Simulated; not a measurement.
Nudged elastic band run: LiTc$_{12}$

Input:

```yaml
crystal:
  lattice:
    - [5.48, 0.0, 0.0]
    - [-4.11, 7.118729, 0.0]
    - [0.0, 0.0, 4.39496]
  atoms:
    - { symbol: Tc, position: [0.01176131, -0.00840011, -0.03589685] }
    - { symbol: Tc, position: [0.19313091, 0.23307151, 0.53412993] }
    - { symbol: Tc, position: [0.01809331, 0.35533535, -0.02226069] }
    - { symbol: Tc, position: [0.15985758, 0.55291179, 0.50003812] }
    - { symbol: Tc, position: [-0.00534535, 0.66343328, -0.01211201] }
    - { symbol: Tc, position: [0.16589038, 0.88874606, 0.49046387] }
    - { symbol: Tc, position: [0.47343156, -0.01055022, -0.0332797] }
    - { symbol: Tc, position: [0.65501061, 0.23113978, 0.53723999] }
    - { symbol: Tc, position: [0.50092035, 0.33387182, 0.01063766] }
    - { symbol: Tc, position: [0.67217106, 0.55920505, 0.51307212] }
    - { symbol: Tc, position: [0.50694946, 0.66974581, 0.00095648] }
    - { symbol: Tc, position: [0.64881965, 0.86734118, 0.52337199] }
    - { symbol: Li, position: [0.83303167, 0.11133651, 0.25051371] }
basis:
  ecutwfc: 600.0
kpoints:
  mp_grid: { grid: [4, 3, 4] }
hamiltonian:
  xc: pbesol
scf:
  occupations: { method: gaussian, width: 0.05 }
  lower_state_search: "off"
neb:
  images: 5
  f_tol: 0.05
  initial_path: idpp
  max_iterations: 30
  optimiser: fire
  final_atoms:
    - { symbol: Tc, position: [0.01190992, -0.00901986, 0.03582571] }
    - { symbol: Tc, position: [0.19348464, 0.23276984, 0.46532403] }
    - { symbol: Tc, position: [0.01814038, 0.35499365, 0.02190321] }
    - { symbol: Tc, position: [0.16023724, 0.55256552, 0.49946906] }
    - { symbol: Tc, position: [-0.00530088, 0.6629434, 0.01152763] }
    - { symbol: Tc, position: [0.16616109, 0.88833313, 0.50929409] }
    - { symbol: Tc, position: [0.47375632, -0.01091509, 0.03275885] }
    - { symbol: Tc, position: [0.65526927, 0.23082657, 0.46234371] }
    - { symbol: Tc, position: [0.50093113, 0.33347483, -0.01121521] }
    - { symbol: Tc, position: [0.67235164, 0.55882489, 0.48640618] }
    - { symbol: Tc, position: [0.50685287, 0.66924617, -0.00159562] }
    - { symbol: Tc, position: [0.64887173, 0.86679069, 0.47611522] }
    - { symbol: Li, position: [0.83360369, 0.11085396, 0.74898759] }
  order_check: true
```

Run as:

```bash
$ dft run input.yaml --threads 4 --pin off --max-ram 10240MiB --backend cpu --events-out ev --progress --plain --runs-dir out
```

Output, in part (warnings, iteration lines):

```
NEB end point (image 0): max|allowed force component| = 1.649e-2 eV/Å (the criterion of neb.relax_end_points is 1.000e-2)
NEB end point (image 6): max|allowed force component| = 8.420e-3 eV/Å (the criterion of neb.relax_end_points is 1.000e-2)
NEB iter   1: max|band force component| = 3.565e0 eV/Å  barrier→ = 2.3433 eV  barrier← = 2.3434 eV  Δτ_max = 0.0517 Å  (56 SCF iters)
NEB iter   2: max|band force component| = 1.563e0 eV/Å  barrier→ = 1.9561 eV  barrier← = 1.9561 eV  Δτ_max = 0.0705 Å  (30 SCF iters)
NEB iter   3: max|band force component| = 1.097e0 eV/Å  barrier→ = 1.6989 eV  barrier← = 1.6989 eV  Δτ_max = 0.0667 Å  (31 SCF iters)
NEB iter   4: max|band force component| = 1.616e0 eV/Å  barrier→ = 1.6555 eV  barrier← = 1.6555 eV  Δτ_max = 0.0069 Å  (31 SCF iters)
NEB iter   5: max|band force component| = 1.444e0 eV/Å  barrier→ = 1.6194 eV  barrier← = 1.6194 eV  Δτ_max = 0.0131 Å  (30 SCF iters)
NEB iter   6: max|band force component| = 1.124e0 eV/Å  barrier→ = 1.5642 eV  barrier← = 1.5642 eV  Δτ_max = 0.0177 Å  (30 SCF iters)
NEB iter   7: max|band force component| = 6.957e-1 eV/Å  barrier→ = 1.5140 eV  barrier← = 1.5141 eV  Δτ_max = 0.0202 Å  (30 SCF iters)
NEB iter   8: max|band force component| = 4.009e-1 eV/Å  barrier→ = 1.4868 eV  barrier← = 1.4868 eV  CI = image 3  Δτ_max = 0.0195 Å  (30 SCF iters)
NEB iter   9: max|band force component| = 7.213e-1 eV/Å  barrier→ = 1.4830 eV  barrier← = 1.4830 eV  CI = image 3  Δτ_max = 0.0026 Å  (30 SCF iters)
NEB iter  10: max|band force component| = 6.398e-1 eV/Å  barrier→ = 1.4771 eV  barrier← = 1.4771 eV  CI = image 3  Δτ_max = 0.0049 Å  (30 SCF iters)
NEB iter  11: max|band force component| = 4.911e-1 eV/Å  barrier→ = 1.4680 eV  barrier← = 1.4681 eV  CI = image 3  Δτ_max = 0.0066 Å  (30 SCF iters)
NEB iter  12: max|band force component| = 3.026e-1 eV/Å  barrier→ = 1.4594 eV  barrier← = 1.4595 eV  CI = image 3  Δτ_max = 0.0076 Å  (30 SCF iters)
NEB iter  13: max|band force component| = 3.220e-1 eV/Å  barrier→ = 1.4534 eV  barrier← = 1.4535 eV  CI = image 3  Δτ_max = 0.0075 Å  (30 SCF iters)
NEB iter  14: max|band force component| = 4.323e-1 eV/Å  barrier→ = 1.4493 eV  barrier← = 1.4493 eV  CI = image 3  Δτ_max = 0.0068 Å  (30 SCF iters)
NEB iter  15: max|band force component| = 4.702e-1 eV/Å  barrier→ = 1.4444 eV  barrier← = 1.4444 eV  CI = image 3  Δτ_max = 0.0078 Å  (30 SCF iters)
NEB iter  16: max|band force component| = 4.181e-1 eV/Å  barrier→ = 1.4366 eV  barrier← = 1.4366 eV  CI = image 3  Δτ_max = 0.0110 Å  (30 SCF iters)
NEB iter  17: max|band force component| = 2.677e-1 eV/Å  barrier→ = 1.4272 eV  barrier← = 1.4272 eV  CI = image 3  Δτ_max = 0.0137 Å  (30 SCF iters)
NEB iter  18: max|band force component| = 2.095e-1 eV/Å  barrier→ = 1.4202 eV  barrier← = 1.4203 eV  CI = image 3  Δτ_max = 0.0152 Å  (30 SCF iters)
NEB iter  19: max|band force component| = 2.553e-1 eV/Å  barrier→ = 1.4170 eV  barrier← = 1.4170 eV  CI = image 3  Δτ_max = 0.0150 Å  (30 SCF iters)
NEB iter  20: max|band force component| = 2.093e-1 eV/Å  barrier→ = 1.4137 eV  barrier← = 1.4137 eV  CI = image 3  Δτ_max = 0.0021 Å  (30 SCF iters)
NEB iter  21: max|band force component| = 1.555e-1 eV/Å  barrier→ = 1.4115 eV  barrier← = 1.4115 eV  CI = image 3  Δτ_max = 0.0037 Å  (30 SCF iters)
NEB iter  22: max|band force component| = 1.266e-1 eV/Å  barrier→ = 1.4091 eV  barrier← = 1.4091 eV  CI = image 3  Δτ_max = 0.0043 Å  (30 SCF iters)
NEB iter  23: max|band force component| = 1.486e-1 eV/Å  barrier→ = 1.4072 eV  barrier← = 1.4073 eV  CI = image 3  Δτ_max = 0.0050 Å  (30 SCF iters)
NEB iter  24: max|band force component| = 1.850e-1 eV/Å  barrier→ = 1.4045 eV  barrier← = 1.4046 eV  CI = image 3  Δτ_max = 0.0062 Å  (30 SCF iters)
NEB iter  25: max|band force component| = 1.895e-1 eV/Å  barrier→ = 1.4002 eV  barrier← = 1.4003 eV  CI = image 3  Δτ_max = 0.0077 Å  (30 SCF iters)
NEB iter  26: max|band force component| = 1.693e-1 eV/Å  barrier→ = 1.3952 eV  barrier← = 1.3952 eV  CI = image 3  Δτ_max = 0.0102 Å  (30 SCF iters)
NEB iter  27: max|band force component| = 2.215e-1 eV/Å  barrier→ = 1.3884 eV  barrier← = 1.3885 eV  CI = image 3  Δτ_max = 0.0139 Å  (30 SCF iters)
NEB iter  28: max|band force component| = 2.992e-1 eV/Å  barrier→ = 1.3769 eV  barrier← = 1.3769 eV  CI = image 3  Δτ_max = 0.0203 Å  (30 SCF iters)
NEB iter  29: max|band force component| = 3.726e-1 eV/Å  barrier→ = 1.3576 eV  barrier← = 1.3576 eV  CI = image 3  Δτ_max = 0.0302 Å  (30 SCF iters)
NEB iter  30: max|band force component| = 4.213e-1 eV/Å  barrier→ = 1.3264 eV  barrier← = 1.3264 eV  CI = image 3  Δτ_max = 0.0439 Å  (30 SCF iters)
Error: NEB band did not converge after 30 iterations: max|band force component| = 4.21e-1 eV/Å (threshold 5.0e-2); raise `neb.max_iterations` in a new run, which can start from the last band evaluated (`neb.initial_path`, with `crystal.atoms` and `neb.final_atoms` set to its first and last images), …
```

It did not converge within its limit. The band didn't meet its force threshold, so its energies are provisional: the largest band force was still 0.42 eV/Å, and over the last iterations the top moved between 1.33 and 1.38 eV. Limits of this set-up: coarse k mesh, a small cell, in which the defect meets its images, a typed lattice constant that wasn't relaxed here.

Final band:

```csv
image,path coordinate (Å),energy (eV)
0,0.00,0.00
1,0.45,0.32
2,0.91,1.02
3,1.38,1.33
4,1.84,1.02
5,2.31,0.32
6,2.76,0.00
```

The run took 47 min on 4 threads of Intel(R) Xeon(R) Platinum 8488C (Sapphire Rapids), with other jobs on the host, peak memory 3.7 GiB.
